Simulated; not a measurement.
Question: These are the eigenvalues of the occupied orbitals of an atom or ion with whole-number occupations (Ry). Method: scalar-relativistic Kohn-Sham, OLYP, spin-polarised, spherical densities, finite nucleus; Fermi nuclear charge, rms radius of each element as measured or else 0.836 A^(1/3) + 0.57 fm; computed with a radial shooting solver on a logarithmic mesh with Libxc functionals.

1s up: -14120.81
1s down: -14120.81
2s up: -2875.361
2s down: -2875.360
2p up: -2161.052
2p down: -2161.051
3s up: -770.4709
3s down: -770.4701
3p up: -579.8871
3p down: -579.8863
3d up: -464.1187
3d down: -464.1180
4s up: -219.7605
4s down: -219.7596
4p up: -158.0753
4p down: -158.0741
4d up: -114.0277
4d down: -114.0264
4f up: -73.11093
4f down: -73.10975
5s up: -56.79255
5s down: -56.79092
5p up: -36.25266
5p down: -36.25068
5d up: -20.22286
5d down: -20.22008
6s up: -10.18949
6s down: -10.18782
5f up: -5.56382
5f down: -5.56095
6p up: -4.70159
6p down: -4.69873
7s up: -0.84805
6d up: -0.78743
6d down: -0.74928
7p up: -0.14736

Which element is it, and in what charge state? The configuration may be excited. Open shells, if any, are filled with parallel spins first.

Answer: Z = 112, copernicium, charge 0: Cn in [Rn] 5f14 6d10 7s1 7p1. The list shows which subshells hold electrons but not how many an open one holds; the 1s level, -7060.4 hartree, gives Z - s = 118.8 by -(Z - s)^2/2, which with screening and relativity narrows Z to a few neighbours, and the depths of the outer levels then fix element, charge and occupations together.

Timing: the calculation behind this took 0.4 s of wall time on one thread (processor not recorded).
